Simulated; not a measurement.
(H3Ge)2S (Ge2H6S). The state is a singlet with charge 0. Geometry relaxed at B3LYP-D4/def2-SVP.

```xyz
9

Ge    1.5007   -0.8275    0.0834
H     2.0778    0.3516   -0.7279
H     2.5837   -1.4521    0.9800
H     0.9208   -1.8800   -0.8845
S    -0.0950   -0.0975    1.4898
Ge   -1.5061    0.8219   -0.0003
H    -0.8154    1.9832   -0.7455
H    -1.9702   -0.2379   -1.0214
H    -2.6964    1.3384    0.8263
```

**Question.** Estimate the harmonic wavenumbers at RKS B3LYP-D4/def2-SVP (unscaled). Is this a minimum?

**Answer.** 68, 79, 94, 368, 404, 545, 565, 577, 605, 821, 855, 866, 868, 883, 893, 2118, 2121, 2125, 2126, 2150, 2152 cm⁻¹. Yes, no mode is imaginary beyond noise. Zero-point energy 127.3 kJ/mol. Run time 38 s (4 threads of Intel Xeon 6975P-C on a shared host).
